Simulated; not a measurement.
Values are calculated unless marked as measured or tabulated.
The americium ion Am2+, 93 electrons, occupied as [Rn] 5f5 6d2 (not the ground configuration). Code: a radial shooting solver on a logarithmic mesh with Libxc functionals. Model: scalar-relativistic Kohn-Sham, r2SCAN, spin-polarised, spherical densities, finite nucleus; open shells are filled with parallel spins first (spin-orbit coupling, left out, can overturn this in heavy ions); meta-GGA in the generalised Kohn-Sham scheme; Fermi nuclear charge, rms radius 5.9048 fm.

Local quantities along the radius. ELF = 1/(1 + alpha^2) is the electron localisation function; alpha = (tau - tau_W)/tau_unif compares the Pauli kinetic energy density with that of the uniform gas (summed over spins). tau is taken from the large components.

```
   r/bohr * ELF (the largest magnitude, 1, reaches the edge; | marks zero)
0.0006149 |                                                      *
  0.00084 |                                                      *
 0.001138 |                                                      *
 0.001543 |                                                      *
 0.002108 |                                                      *
 0.002857 |                                                      *
 0.003903 |                                                      *
 0.005289 |                                                     *
 0.007226 |                                                    *
 0.009793 |                                             *
  0.01327 |                            *
  0.01813 |                 *
  0.02457 |                         *
  0.03357 |                                      *
   0.0455 |                                      *
  0.06166 |                      *
  0.08424 |                       *
   0.1142 |                                     *
    0.156 |                           *
   0.2114 |                   *
   0.2865 |                                      *
   0.3914 |                            *
   0.5304 |                  *
   0.7246 |                                   *
   0.9821 |                       *
    1.342 |                         *
    1.818 |                                *
    2.464 |                   *
    3.367 |     *
    4.563 |*
    6.233 *
    8.448 *
```

On this mesh the ELF has minima near r = 0.018, 0.072, 0.18, 0.46, 1.1 bohr, which separate the shells, and maxima near 0.039 (0.75), 0.11 (0.70), 0.29 (0.70), 0.72 (0.65), 1.8 (0.60).

The run behind this took 0.28 s of wall time on one thread of Arm Neoverse V2. The host was shared, so the time is rough.
